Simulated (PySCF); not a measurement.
Molecule: SMILES C1=CC(Br)=CS1, C4H3BrS.

Numbering as in the mapped SMILES `[Br:1][c:2]1[cH:3][cH:4][s:5][cH:6]1`. Hydrogens are named by the atom that carries them.

Geometry PBE0-D3(BJ)/def2-SVP throughout; GIAO in PySCF, gas phase, one conformer, non-relativistic; equivalent atoms averaged; basis pcSseg-2.

For orientation, LC-wPBE gives these shifts δ (against HBr, TMS, CS2 at the same level): Br1 427.7, C4 145.9, C6 144.6, C3 145.6, C2 140.0, S5 248.0, H(C4) 7.56, H(C6) 7.50, H(C3) 7.27 ppm.

A run gave: Br1 489.7, C4 129.4, C6 126.5, C3 133.3, C2 132.2, S5 265.3, H(C4) 7.20, H(C6) 6.99, H(C3) 7.09 ppm (shifts δ (against HBr, TMS, CS2 at the same level)).

**Question.** Which functional was used in that run?
A. BHandHLYP
B. B97-D
C. CAM-B3LYP
D. B3LYP
E. BLYP

**Answer.** B. Br1 tells them apart best: B97-D gives 489.7, BHandHLYP gives 403.4, CAM-B3LYP gives 448.3, B3LYP gives 466.4, BLYP gives 510.1 ppm.

Time and hardware: 6 timed runs behind this (inputs of 9 atoms) took 28 to 68 s of wall time each (median 42 s), on one thread (processor not recorded). Of these: B3LYP/pcSseg-2 NMR shielding, 28 s; LC-wPBE/pcSseg-2 NMR shielding, 68 s. The times give a sense of scale, and aren't a controlled comparison.
